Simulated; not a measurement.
Values are calculated unless marked as measured or tabulated.
Question: Isoelectronic series with 80 electrons, each ion in its NIST ground configuration. Level of theory: scalar-relativistic Kohn-Sham, r2SCAN, spin-unpolarised, spherical densities, finite nucleus; meta-GGA in the generalised Kohn-Sham scheme; Fermi nuclear charge, rms radius of each element as measured or else 0.836 A^(1/3) + 0.57 fm (a radial shooting solver on a logarithmic mesh with Libxc functionals). Total energies (hartree) and mean radii <r> (bohr):

ion    configuration  E (hartree)     6s      5d      5p
Hg              [Hg]  -19620.2429  2.672   1.494   1.042
Pb2+            [Hg]  -20877.7738  2.164   1.290  0.9788
Bi3+            [Hg]  -21525.1003  2.005   1.216  0.9492
Po4+            [Hg]  -22184.8995  1.877   1.155  0.9210
At5+            [Hg]  -22857.4748  1.769   1.101  0.8943
Rn6+            [Hg]  -23542.4019  1.676   1.054  0.8690
Fr7+            [Hg]  -24240.5762  1.596   1.012  0.8451
Ra8+            [Hg]  -24951.7428  1.524  0.9737  0.8224
Ac9+            [Hg]  -25676.3662  1.460  0.9392  0.8009
Th10+           [Hg]  -26413.8004  1.402  0.9076  0.7805
Pa11+           [Hg]  -27165.5041  1.350  0.8786  0.7611
U12+            [Hg]  -27929.9421  1.301  0.8517  0.7426
Np13+           [Hg]  -28709.4721  1.257  0.8266  0.7251
Pu14+           [Hg]  -29501.8238  1.215  0.8033  0.7083
Am15+           [Hg]  -30309.1659  1.177  0.7814  0.6924
Cm16+           [Hg]  -31131.6702  1.141  0.7609  0.6771
Bk17+           [Hg]  -31968.4219  1.107  0.7416  0.6625
Cf18+           [Hg]  -32819.9640  1.076  0.7233  0.6485
Es19+           [Hg]  -33686.9001  1.046  0.7060  0.6351

Estimate the row of Tl+ ([Hg]).

Answer: E (hartree) -20242.8632; 6s 2.372; 5d 1.379; 5p 1.010.

Timing: 20 timed runs behind this took 0.1 to 0.12 s of wall time each (median 0.11 s), on one thread (processor not recorded).
